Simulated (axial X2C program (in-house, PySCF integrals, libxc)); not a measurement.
Which molecule has these constants?

All values come from calculations with an in-house relativistic program for diatomic molecules, spin-free (one-electron X2C) or two-component (2c: spin–orbit coupling with atomic mean-field Coulomb and Gaunt terms, which also bring small scalar terms), in Dyall basis sets with cores contracted in-house; open shells are unrestricted.

A two-component PBE0 calculation in a Dyall 3-zeta basis gave Re = 1.650 Å, ωe = 889.3 cm⁻¹, De = 4.26 eV, dipole magnitude 1.49 D, Ω = 1/2.

**Question.** Which molecule is it?
A. AtC
B. CF
C. CI
D. CCl

**Answer.** D. The others have AtC 2.140 Å and 578.2 cm⁻¹ (Ω = 1/2); CF 1.268 Å and 1334.8 cm⁻¹ (Ω = 1/2); CI 2.022 Å and 650.0 cm⁻¹ (Ω = 1/2).

Each entry is the lowest single determinant of a limited PBE0 search at one distance. De goes to single-determinant-based atoms at the same level (for ions the charge split of lowest energy) and is withheld (n/a) where an atom does not fit its ground term or J level. Main or longest-lived isotopes. Some light 2c atoms are not at their ground J level, so De misses part of their lowering (0.04 eV or less). The functionals have no current term, which raises determinants with orbital currents.

Run times: 4 timed runs behind this (inputs of 2 atoms) needed 1.2 to 7.3 s of wall time each, on one thread of various AMD EPYC, Arm Neoverse and Intel Xeon processors (where recorded). Some hosts were shared, so the times are rough.
